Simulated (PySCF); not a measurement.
## `BrC(Br)Br`: ΔSCF against reference XPS values

The experiment to reproduce (core binding energies): C 1s of C2 293.99 eV [1]; C 1s of C2 293.99 eV [2]. Sources and the comparison follow the method.

CHBr3.
Atom-mapped SMILES: `[Br:1][CH:2]([Br:3])[Br:4]`

Method used: delta-SCF UKS SCAN, pcX-3 on the ionised atom, pcseg-2 elsewhere, spin-free X2C in PySCF. Binding energies are ΔSCF values: E(core-ionised, relaxed orbitals) − E(ground state) at a fixed geometry, referred to the vacuum level.

```json
{"atom": "C2", "environment": "sp3 C–Br carbon", "level": "C 1s", "this calculation (eV)": "294.07", "reference (eV)": "293.99", "difference (eV)": "+0.08", "source": "[1]"}
{"atom": "C2", "environment": "sp3 C–Br carbon", "level": "C 1s", "this calculation (eV)": "294.07", "reference (eV)": "293.99", "difference (eV)": "+0.08", "source": "[2]"}
```

[1] measured, gas; Wang, Chong, Molecules 2025, 30, 2887 (The role of exchange energy in modeling core-electron binding energies of strongly polar bonds) Note: vertical.
[2] measured, gas; Thomas, Saethre, Boerve, Bozek, Huttula, Kukk, J. Phys. Chem. A 2004, 108, 4983 (carbon 1s photoelectron spectroscopy of halomethanes) Note: vertical.

Q: How well does this level of theory reproduce the measurements here?

A: The one measured value differs by +0.08 eV, too little evidence for a typical error. The calculation is vertical and has no vibrational structure, and measured positions depend on the energy calibration.

No level of bromine is listed. Isolated species at its PBE0-D3(BJ)/def2-TZVP geometry, gas phase.

Run time: the PySCF run behind this (5 atoms in its input) took 6.7 s of wall time on one thread of Arm Neoverse V2, with a peak memory of 0.54 GiB. The host was shared with other jobs, which can slow a run.
